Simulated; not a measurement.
Bk2+, 95 electrons, occupied as [Rn] 5f9.

Calculated with a radial shooting solver on a logarithmic mesh with Libxc functionals: Dirac Kohn-Sham, LDA (Slater exchange, Perdew-Wang correlation), spin-unpolarised, spherical densities, point nucleus; open shells fill j = l - 1/2 first.

Energy parts (eV):
| part | energy |
|---|---|
| total | -876551.58 |
| kinetic | 1111260.53 |
| electron-nucleus | -2297041.44 |
| Hartree | 323187.46 |
| exchange-correlation | -13958.13 |

Orbitals (lengths in bohr, moments of r in powers of bohr; r(90%) holds 90 % of the orbital's charge):
| orbital | occ. | eigenvalue (eV) | <r> | r(90%) |
|---|---|---|---|---|
| 1s1/2 | 2 | -131927.6 | 0.01258 | 0.0234 |
| 2s1/2 | 2 | -25156.76 | 0.05196 | 0.0826 |
| 2p1/2 | 2 | -24294.16 | 0.04177 | 0.0712 |
| 2p3/2 | 4 | -19296.78 | 0.05271 | 0.0858 |
| 3s1/2 | 2 | -6464.995 | 0.1357 | 0.201 |
| 3p1/2 | 2 | -6073.937 | 0.1271 | 0.193 |
| 3p3/2 | 4 | -4906.427 | 0.1467 | 0.220 |
| 3d3/2 | 4 | -4302.088 | 0.1261 | 0.196 |
| 3d5/2 | 6 | -4072.850 | 0.1318 | 0.203 |
| 4s1/2 | 2 | -1705.491 | 0.2935 | 0.421 |
| 4p1/2 | 2 | -1526.963 | 0.2910 | 0.422 |
| 4p3/2 | 4 | -1214.228 | 0.3291 | 0.475 |
| 4d3/2 | 4 | -934.7231 | 0.3236 | 0.479 |
| 4d5/2 | 6 | -878.3961 | 0.3346 | 0.494 |
| 4f5/2 | 6 | -509.8458 | 0.3191 | 0.492 |
| 4f7/2 | 8 | -494.5181 | 0.3244 | 0.499 |
| 5s1/2 | 2 | -397.4450 | 0.6011 | 0.848 |
| 5p1/2 | 2 | -325.3341 | 0.6214 | 0.884 |
| 5p3/2 | 4 | -246.1973 | 0.7024 | 0.999 |
| 5d3/2 | 4 | -141.5114 | 0.7746 | 1.13 |
| 5d5/2 | 6 | -129.7744 | 0.8028 | 1.17 |
| 5f5/2 | 6 | -18.2767 | 1.211 | 1.97 |
| 5f7/2 | 3 | -16.8145 | 1.256 | 2.06 |
| 6s1/2 | 2 | -68.4335 | 1.331 | 1.90 |
| 6p1/2 | 2 | -47.3925 | 1.488 | 2.15 |
| 6p3/2 | 4 | -35.1420 | 1.751 | 2.54 |
| 6d3/2 | 0 | -13.8000 | 2.606 | 3.94 |
| 6d5/2 | 0 | -13.0477 | 2.730 | 4.12 |
| 7s1/2 | 0 | -15.2942 | 3.302 | 4.70 |

The highest occupied level is 5f7/2 at -16.815 eV. For comparison, the ionisation energy in NIST's Atomic Spectra Database is 21.6 eV (semi-empirical). In exact Kohn-Sham theory the highest level is minus the ionisation energy, but local and semilocal functionals leave it too shallow, through self-interaction and a potential that decays too fast; potentials with the right tail come closer. Summed over all electrons, <r^2> = 54.83 bohr^2, which gives a Langevin (diamagnetic) susceptibility term of -43.4 x 10^-6 cm^3/mol.

Beside tabulated values, note that spin-unpolarised runs miss the spin-polarisation part of the exchange energy of open shells.

Time and hardware: the calculation behind this took 0.26 s of wall time on one thread (processor not recorded).
